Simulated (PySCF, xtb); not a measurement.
B(H)3(HNMe2) (C2H10BN), SMILES B.CNC (of its parts, which are bonded in the computed structure), neutral, multiplicity 1.

GFN2-xTB (xtb) at its own geometry gives an orbital gap of 9.46 eV and a dipole moment of 5.77 D.

Coordinates come from a PBE-D3(BJ)/def2-SVP optimisation. The isomer is the one that the SMILES or the coordinates give; other isomers of the formula were not compared.

What does PBE/def2-TZVP (PySCF) give? (The exact figures need the calculation; the answer reports its results.)

gap 5.89 eV (levels -6.32 and -0.43 eV), dipole 5.15 D.
